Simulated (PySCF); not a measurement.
Intended: CH$_{3}$O (SMILES [CH2-]O), charge -1, singlet, at a GFN2-xTB geometry, MP2/def2-SV(P) in PySCF.

The PySCF input:
```python
from pyscf import gto, scf, mp

mol = gto.M(
    atom='''
C    -0.20279747    0.76033189   -0.01087792
O    -0.06501536   -0.72802358    0.00864442
H     0.87204730   -0.97615677    0.01814578
Hh     0.42634008    1.13030271    0.88017106
H     0.43852035    1.10805134   -0.90220468
''',
    basis='def2-sv(p)',
    charge=-1,
    verbose=5,
)

mf = scf.RHF(mol)
mf.kernel()

pt = mp.MP2(mf)
pt.kernel()
print('E(MP2) = %.10f' % pt.e_tot)
mf.analyze()
```

It wrote (shortened):

```
Traceback (most recent call last):
  File "input.py", line 3, in <module>
  File "site-packages/pyscf/gto/mole.py", line 119, in M
  File "site-packages/pyscf/gto/mole.py", line 2558, in build
  File "site-packages/pyscf/gto/mole.py", line 394, in format_atom
  File "site-packages/pyscf/gto/mole.py", line 394, in <listcomp>
  File "site-packages/pyscf/gto/mole.py", line 373, in str2atm
  File "site-packages/pyscf/data/elements.py", line 1218, in _atom_symbol
RuntimeError: Unsupported atom symbol HH
```

### Question
Find the mistake and give the fix.

### Answer
The element symbol of atom 4 was typed as Hh. The program stops before any SCF cycle: `RuntimeError: Unsupported atom symbol HH`. Mend: type H.
```diff
-Hh     0.42634008    1.13030271    0.88017106
+H     0.42634008    1.13030271    0.88017106
```
The mended run converges to -114.54154 Eh.
